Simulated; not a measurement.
Problem. The mean radii <r> (bohr) of the occupied orbitals of an atom or ion are listed with their occupations. Method: Dirac Kohn-Sham, PBE, spin-unpolarised, spherical densities, point nucleus; computed with a radial shooting solver on a logarithmic mesh with Libxc functionals.

| orbital | occ. | <r> |
|---|---|---|
| 1s1/2 | 2 | 0.01196 |
| 2s1/2 | 2 | 0.04933 |
| 2p1/2 | 2 | 0.03946 |
| 2p3/2 | 4 | 0.05084 |
| 3s1/2 | 2 | 0.1278 |
| 3p1/2 | 2 | 0.1194 |
| 3p3/2 | 4 | 0.1388 |
| 3d3/2 | 4 | 0.1189 |
| 3d5/2 | 6 | 0.1245 |
| 4s1/2 | 2 | 0.2584 |
| 4p1/2 | 2 | 0.2534 |
| 4p3/2 | 4 | 0.2821 |
| 4d3/2 | 1.6 | 0.2687 |
| 4d5/2 | 2.4 | 0.2763 |

Name the element and its charge. Open shells, if any, are shared by 2j + 1.

Solution. Z = 100, fermium, charge +60: Fm60+ in [Kr] 4d4. The 1s radius gives Z: for a bare nucleus <r> = (2 gamma + 1)/(2Z) with gamma = sqrt(1 - (Z/c)^2), 0.01184 bohr for Z = 100, and screening makes it slightly larger (0.01196 here). The occupations add up to 40, and the charge is Z minus that.

Cost: the run behind this took 0.11 s of wall time on one thread (processor not recorded).
